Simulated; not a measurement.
Species: the protactinium ion Pa44+. Configuration: [Kr] 4d10 4f1.

Method: scalar-relativistic Kohn-Sham, PBE, spin-unpolarised, spherical densities, point nucleus; computed with a radial shooting solver on a logarithmic mesh with Libxc functionals.

Energy parts (eV):
| part | energy |
|---|---|
| total | -707164.11 |
| kinetic | 834534.03 |
| electron-nucleus | -1694239.26 |
| Hartree | 162945.29 |
| exchange-correlation | -10404.17 |

Orbitals (lengths in bohr, moments of r in powers of bohr; r(max) is where P^2 peaks; r(90%) holds 90 % of the orbital's charge):
| orbital | occ. | eigenvalue (eV) | r(max) | <r> | r(90%) | <r^4> |
|---|---|---|---|---|---|---|
| 1s | 2 | -115002.3 | 0.008273 | 0.01386 | 0.0256 | 2.068e-07 |
| 2s | 2 | -22998.41 | 0.04908 | 0.05822 | 0.0909 | 0.00002850 |
| 2p | 6 | -19489.15 | 0.04185 | 0.05413 | 0.0885 | 0.00002574 |
| 3s | 2 | -7221.094 | 0.1386 | 0.1494 | 0.219 | 0.0009782 |
| 3p | 6 | -6240.769 | 0.1410 | 0.1531 | 0.229 | 0.001146 |
| 3d | 10 | -5390.440 | 0.1152 | 0.1390 | 0.214 | 0.0008711 |
| 4s | 2 | -3082.081 | 0.2998 | 0.3079 | 0.437 | 0.01592 |
| 4p | 6 | -2735.364 | 0.3161 | 0.3247 | 0.464 | 0.02017 |
| 4d | 10 | -2401.567 | 0.3128 | 0.3259 | 0.475 | 0.02167 |
| 4f | 1 | -2084.279 | 0.2599 | 0.3024 | 0.451 | 0.01697 |

The highest occupied level is 4f at -2084.3 eV. For comparison, the ionisation energy in NIST's Atomic Spectra Database is 2130 eV (theoretical). In exact Kohn-Sham theory the highest level is minus the ionisation energy, but local and semilocal functionals leave it too shallow, through self-interaction and a potential that decays too fast; potentials with the right tail come closer. The density falls to 0.001 e/bohr^3 at r = 0.93 bohr.

Beside tabulated values, note that spin-unpolarised runs miss the spin-polarisation part of the exchange energy of open shells, and scalar-relativistic runs lack spin-orbit coupling.

Timing: the calculation behind this took 0.13 s of wall time on one thread (processor not recorded).
